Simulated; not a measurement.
Reaction (substitution at a C–C bond): `CC(F)C(F)(F)CF` + HCl → `FCCl` + `CC(F)C(F)F`

Isolated molecules relaxed with PBE0-D4/def2-TZVP; ΔE leaves out vibrations. CBS: MP2 limit from def2 TZ/QZ plus the TZ coupled-cluster correction, frozen cores. This one scheme is used for every species. Each species was taken in one conformer, which may not be the lowest.

```csv
level,ΔE (kcal/mol)
SCS-MP2/def2-TZVPP,9.1
CCSD/def2-TZVPP,10.4
```

(1) What does CCSD(T)/CBS give? (Estimate.)

Largest T1 diagnostic among the species: 0.011.

## Answers

(1) The calculation gave: +9.9 kcal/mol. The listed levels differ from it by -0.8, 0.5 kcal/mol.

At CCSD(T), def2-SVP lies +4.2 kcal/mol from the extrapolated value and def2-TZVPP +0.4 kcal/mol. The D4 term adds +1.5 kcal/mol with B3LYP and +0.9 kcal/mol with PBE0; it sums over pairs of atoms, weighted by their polarisabilities, and B3LYP, whose exchange is more repulsive, gets the larger term. From PBE to PBE0 (25 % exact exchange), in def2-TZVPP and without D4, ΔE moves by +1.3 kcal/mol.

B3LYP here is the variant with VWN-RPA as its local correlation; programs differ in this.

CCSD(T)/CBS has its own doubt, a few kJ/mol and more with outer-core shells, so smaller differences from it don't rank the levels.

Wall-clock times of runs on species here: PBE0-D4/def2-TZVP relaxation (3 runs), 0.65 to 24 s each. They ran on 2 to 4 threads of AMD EPYC 7R13 or Arm Neoverse V1 (where recorded), plus one NVIDIA H100 GPU for one of the runs. Some shared hosts and GPUs; development build.
